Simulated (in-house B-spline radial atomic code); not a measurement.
Atomic self-consistent-field run: Bh IX (Bh8+). Method: Dirac-Hartree-Fock, average of configuration, Fermi nucleus of rms radius 5.97332 fm. Calculated with a B-spline radial code for spherical atoms.

Command:
```bash
python run_scf.py task.json out
```
Settings (nuclear radius in fm, mass in u):
```
Z                107
configuration    [Rn] 5f13
hamiltonian      dirac
method           hf
spin_polarised   False
nucleus          fermi
rms_radius       5.97332
atomic_mass      270.13337
speed_of_light   137.035999084
```

Output (hartree, bohr):
```
 radial grid: 67 intervals, B-splines of order 8, outer radius 22.069 bohr

 iter        energy (Eh)    residual
    1      -41711.896209    3.35e+00
    2      -41743.283318    8.65e-01
    3      -41754.668354    2.39e-01
    4      -41755.370915    8.13e-02
    5      -41755.437943    2.19e-02
    6      -41755.445150    7.59e-03
    7      -41755.446312    3.84e-04
    8      -41755.446317    1.57e-04
    9      -41755.446318    3.16e-06
   10      -41755.446318    3.70e-07

 total energy                    -41755.44632
 kinetic                           56762.2817
 electron-nucleus                -112625.2913
 electron-electron                 14107.5632

 first-order corrections (not in the total)
   Gaunt                            74.0834
   retardation                      -7.6050
   frequency dependence             -2.0745
   self-energy                      68.2415
   Uehling                         -22.2082
   Wichmann-Kroll                    1.3634
   recoil                            0.0433

 orbital      occ     eigenvalue          <r>       <r^2>       <1/r>       <r^4>       r_max    small
 1s1/2      2.000     -6260.3967     0.010697 0.000165155     166.112 8.33338e-08    0.005948  1.83e-01
 2s1/2      2.000     -1255.6591    0.0439299  0.00236524     43.7494 1.03297e-05     0.03778  4.47e-02
 2p1/2      2.000     -1217.7678    0.0346032  0.00155938     43.9809 5.56506e-06     0.02544  4.51e-02
 2p3/2      4.000      -909.1951    0.0470748  0.00270742     27.2042 1.45088e-05     0.03653  3.52e-02
 3s1/2      2.000      -338.6816     0.115649   0.0154942     15.5172 0.000368821       0.108  1.56e-02
 3p1/2      2.000      -321.0057     0.107523   0.0136624     15.4781  0.00030276     0.09884  1.57e-02
 3p3/2      4.000      -246.6151     0.129682   0.0196146     11.0294 0.000604832      0.1204  1.28e-02
 3d3/2      4.000      -219.5718     0.110978   0.0144731     10.9089 0.000369879     0.09149  1.26e-02
 3d5/2      6.000      -206.2253     0.117165   0.0160045     10.1797 0.000443247     0.09691  1.20e-02
 4s1/2      2.000       -98.9505     0.248621   0.0699809     6.61543  0.00699913      0.2393  5.98e-03
 4p1/2      2.000       -90.5041     0.244805   0.0684348     6.51925  0.00684814      0.2341  5.89e-03
 4p3/2      4.000       -69.4968     0.284972   0.0923565     5.03786   0.0123581      0.2733  4.83e-03
 4d3/2      4.000       -56.3772     0.277333   0.0886259     4.85995   0.0119678      0.2598  4.59e-03
 4d5/2      6.000       -52.8068     0.288517   0.0956859     4.60095   0.0138856      0.2703  4.35e-03
 5s1/2      2.000       -28.1193     0.500179    0.279824     3.00496    0.108944      0.4817  2.13e-03
 5p1/2      2.000       -24.4004     0.511633    0.294131     2.89581    0.122379      0.4886  2.03e-03
 5p3/2      4.000       -18.6709     0.591647    0.392804     2.33809    0.218207      0.5631  1.62e-03
 4f5/2      6.000       -35.5720     0.269062   0.0837052     4.36678   0.0119291       0.223  3.97e-03
 4f7/2      8.000       -34.5554     0.274311   0.0868483     4.27033   0.0127823      0.2275  3.87e-03
 5d3/2      4.000       -13.1713     0.634737    0.456643     2.12467     0.30806      0.5879  1.38e-03
 5d5/2      6.000       -12.3157     0.660344    0.493856     2.02055    0.360161      0.6105  1.29e-03
 6s1/2      2.000        -8.0709      1.03765      1.1981     1.33154     1.99959      0.9753  6.14e-04
 6p1/2      2.000        -6.6743      1.10317     1.35757     1.24142     2.59563       1.028  5.49e-04
 6p3/2      4.000        -5.4133       1.2917      1.8548     1.01175     4.80299       1.203  4.04e-04
 5f5/2      5.571        -5.8936      0.78986    0.724655     1.63912    0.872814      0.6747  8.95e-04
 5f7/2      7.429        -5.7316     0.807641     0.75764     1.59867    0.955489      0.6882  8.60e-04

 Slater integrals (Eh)
   F0(6p1/2,6p1/2)               0.813704
   F0(6p1/2,6p3/2)               0.744449
   G2(6p1/2,6p3/2)               0.364462
   F0(6p1/2,5f5/2)               0.918464
   G2(6p1/2,5f5/2)               0.253186
   F0(6p1/2,5f7/2)               0.912778
   G4(6p1/2,5f7/2)               0.200628
   F0(6p3/2,6p3/2)               0.695222
   F2(6p3/2,6p3/2)               0.384311
   F0(6p3/2,5f5/2)               0.813562
   F2(6p3/2,5f5/2)               0.326717
   G2(6p3/2,5f5/2)               0.150132
   G4(6p3/2,5f5/2)               0.121887
   F0(6p3/2,5f7/2)               0.809730
   F2(6p3/2,5f7/2)               0.331411
   G2(6p3/2,5f7/2)               0.159048
   G4(6p3/2,5f7/2)               0.127884
   F0(5f5/2,5f5/2)               1.141611
   F2(5f5/2,5f5/2)               0.584004
   F4(5f5/2,5f5/2)               0.389211
   F0(5f5/2,5f7/2)               1.128868
   F2(5f5/2,5f7/2)               0.577504
   F4(5f5/2,5f7/2)               0.384731
   G2(5f5/2,5f7/2)               0.576046
   (list cut)
```


For the Dirac Hamiltonian the kinetic term is c α·p + (β - 1)c².

Run time: a run of the calculation behind this took 1.7 s of wall time on one thread (processor not recorded).
